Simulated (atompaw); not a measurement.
# francium: PAW (atompaw) pseudisation with LDA (PW92), scalar-relativistic reference atom.

francium (Fr), PAW, made with atompaw 4.2.0.5 (LDA (PW92), scalar-relativistic). Core [Xe] 4f14 5d10 6s2, reference 6p6 6d0 7s1 7p0. Waves: 7s (bound): rc 3.00 bohr; 7s channel at 1.35 Ry: rc 3.00 bohr; 6p (bound): rc 3.00 bohr; 7p (bound, empty): rc 3.00 bohr; 6d (bound, empty): rc 3.00 bohr; 6d channel at 1.75 Ry: rc 3.00 bohr. Local part: troulliermartins scheme with l = 3 at 1 Ry, radius 2.35 bohr. Core correction: smooth core density matched at 2.75 bohr. Augmentation charge: gaussian compensation charge, radius 2.90 bohr; PAW radius 3.00 bohr; waves and projectors: custom polynom2 7 10 vanderbiltortho.

All-electron outer shells of the reference configuration (LDA (PW92), scalar-relativistic, ld1.x):

| shell | level (eV) | outermost node (bohr) | outermost maximum (bohr) |
| --- | --- | --- | --- |
| 5d | -57.70 | 0.47 | 0.91 |
| 6s | -28.70 | 0.88 | 1.58 |
| 6p | -12.34 | 1.01 | 1.93 |
| 7s | -2.33 | 2.12 | 4.52 |
| 7p | -0.65 | 2.80 | 6.83 |
| 6d | -0.31 | 1.29 | 4.36 |

Problem. Estimate the cutoffs (Ry, on a coarse ladder) from which the occupation-weighted sum of valence levels, in a spherical-Bessel basis at the reference potential, stays within 10 and 1 mRy of its value at 400 Ry.

Solution. 18 Ry and 35 Ry.

Problem. Does the potential have ghost states?

Solution. Ghost states, extra bound levels that the all-electron valence spectrum of the same l lacks: s at -63.5 eV, s at -22.7 eV. A true bound ghost makes a file unfit for plane-wave use.

Problem. Is the overlap operator S = 1 + Σ q|β⟩⟨β| positive definite (Bessel basis up to 400 Ry)?

Solution. Yes: its lowest eigenvalue is 0.41 (s channel).

Problem. Which valence shell sets the plane-wave cutoff?

Solution. 6p: its level needs 18 Ry to come within 1 mRy, against 8 Ry for 7s.

The atompaw run behind this needed 68 s of wall time on one thread (processor not recorded).
